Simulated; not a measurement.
`[SH][GaH][CH2][SbH2]` + H₂ → `[CH3][GaH][SH]` + stibine  (hydrogenolysis of a C–Sb bond)

Calculated with an electronic-structure code (gas phase, PBE0-D4/def2-TZVP geometries, no zero-point term in ΔE). CCSD(T)/CBS adds triple-zeta CCSD(T) − MP2 to the extrapolated MP2 energy (def2 sets, frozen cores). This one scheme is used for every species. Functionals use def2-TZVPP. def2 core potentials past Kr. For Ga, Sb outer-core shells are correlated without core-valence functions, which leaves a few kJ/mol of doubt a bond. Scalar relativity is left out up to krypton. Each species was taken in one conformer, which may not be the lowest.

**Question.** Is it downhill or uphill in electronic energy at CCSD(T)/CBS, and by how much? (Estimate.)

**Answer.** The calculation gave: Downhill: ΔE = -22.6 kJ/mol.

**Question.** What do these levels give: PBE-D4, B97M-V, PBE0-D4, ωB97M-V, MP2/def2-SVP, SCS-MP2/def2-TZVPP? (An estimate is asked.)

**Answer.** Computed: PBE-D4 -29.5, B97M-V -44.8, PBE0-D4 -34.0, ωB97M-V -36.6, MP2/def2-SVP -38.5, SCS-MP2/def2-TZVPP -26.3 kJ/mol.

Largest T1 diagnostic among the species: 0.014.

From r2SCAN to r2SCAN0 (25 % exact exchange), in def2-TZVPP and without D4, ΔE moves by −4.2 kJ/mol. At CCSD(T), def2-SVP lies −25.1 kJ/mol from the extrapolated value and def2-TZVPP −7.2 kJ/mol.

Wall-clock times of runs on species here (2 to 10 atoms): CCSD(T)/def2-SVP single point (4 runs), 0.1 to 16 s each; PBE0-D4/def2-TZVP vibrational analysis (4 runs), 0.15 s to 4.4 min each. They ran on 2 to 4 threads of Arm Neoverse V1 (where recorded). Some hosts were shared with other jobs. The program was a development build.
